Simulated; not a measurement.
```yaml
crystal:
  periodic: [false, false, false]
  atoms:
    - {symbol: Si, position_ang: [0.642982, -1.022481, -0.317391]}
    - {symbol: Ge, position_ang: [-1.883183, -1.272063, 0.097133]}
    - {symbol: Ge, position_ang: [1.330759, 1.211025, -1.391522]}
    - {symbol: Ge, position_ang: [-0.948194, -0.012326, -2.067542]}
    - {symbol: Ge, position_ang: [-0.181962, -0.827454, 2.110957]}
    - {symbol: Ge, position_ang: [1.804316, 0.707234, 1.190905]}
    - {symbol: Ge, position_ang: [-0.764718, 1.216066, 0.377460]}
basis:
  gaussian: {orbitals: def2-TZVP}
magnetization: {spin_polarized: true, initial_magnetization: 2}
hamiltonian: {xc: pbe0, dispersion: d4}
scf: {omitted_lower_state_checks: [starts]}
output: {orbitals: {seedname: orbitals}}
```

```sh
$ dft run in.yaml --threads 4 --pin off --events-out ev --progress --plain --max-ram 4787MiB
```

Task: Does this run fit into the memory that it is given?

Result: No. It has 325 basis functions, and the program plans for 6 GiB where 5 GiB are given.

Run time: the PBE0-D4/def2-TZVP single point behind this (7 atoms in its input) lasted 4.6 s of wall time on 4 threads of Intel Xeon Platinum 8175M. The host was shared, and the program was a development build.
